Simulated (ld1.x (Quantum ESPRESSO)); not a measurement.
**gallium: PAW pseudisation with PBE, scalar-relativistic reference atom.**

ld1.x (Quantum ESPRESSO) 7.5 input, shortened:

```
&input
   title='Ga', zed=31., rel=1, dft='PBE', iswitch=3,
   config='[Ar] 3d10 4s1 4p2'
 /
 &inputp
   pseudotype=3, lpaw=.true., tm=.true., lloc=-1, rcloc=1.75,
   nlcc=.false.,
   which_augfun='BESSEL', rmatch_augfun=0.85
 /
6
4S  1  0   1.00   0.00  1.30  1.50  0.0
4S  1  0   0.00   1.25  1.30  1.50  0.0
4P  2  1   2.00   0.00  2.15  2.40  0.0
4P  2  1   0.00   0.70  2.15  2.40  0.0
3D  3  2  10.00   0.00  0.95  1.30  0.0
3D  3  2   0.00   2.60  0.95  1.30  0.0
 &test
   configts(1)='3d10 4s1 4p2'
 /
```

All-electron outer shells of the reference configuration (PBE, scalar-relativistic, ld1.x):

```csv
shell,level (eV),outermost node (bohr),outermost maximum (bohr)
3s,-150.06,0.27,0.56
3p,-100.79,0.24,0.56
3d,-21.04,–,0.53
4s,-10.04,0.80,1.87
4p,-3.35,0.87,2.47
```

(1) Does this generation succeed?

## Answers

(1) No. ld1.x (Quantum ESPRESSO) 7.5 stopped with "run_pseudo: Errors in PS-KS equation": the pseudo-atom solver did not find the valence states with the expected number of nodes, which is the usual sign of a ghost state. Before that it printed "Warning: n=1, l=0 expected 0 nodes, found 1".

The run behind this lasted 0.81 s of wall time on one thread (processor not recorded).
